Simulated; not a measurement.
Reactions of BFH₃NTe, SMILES `NB(F)[TeH]`.

Calculated with an electronic-structure code (gas phase, PBE0-D4/def2-TZVP geometries, no zero-point term in ΔE). CCSD(T)/CBS is the MP2 limit (def2-TZVPP, def2-QZVPP) plus CCSD(T) − MP2 in def2-TZVPP, frozen cores. This one scheme is used for every species. def2 core potentials past Kr. For Te outer-core shells are correlated without core-valence functions, which leaves a few kJ/mol of doubt a bond. Each species was taken in one conformer, which may not be the lowest.

**Question.** Order these by ΔE at CCSD(T)/CBS, lowest first. (Best estimate.)
A. `NB(F)[TeH]` + `C#CC` → `C#CC[TeH]` + `NBF`
B. `NB(F)[TeH]` + H₂O → `NB(O)[TeH]` + H–F
C. `NB(F)[TeH]` + `N[SiH2]CF` → `N[SiH2]C(F)[TeH]` + `NBF`
D. `NB(F)[TeH]` + `C[SiH2]N` → `C[SiH](N)[TeH]` + `NBF`

**Answer.** D (-36.0 kJ/mol), B (+23.3 kJ/mol), C (+54.1 kJ/mol), A (+74.4 kJ/mol).

Largest T1 diagnostic: 0.012, for `NBF`.

Wall-clock times of runs on species here: PBE0-D4/def2-TZVP vibrational analysis (9 runs), 0.8 s to 2.2 min each. They ran on 2 to 4 threads of various AMD EPYC and Arm Neoverse processors (where recorded). Some shared hosts; development build.
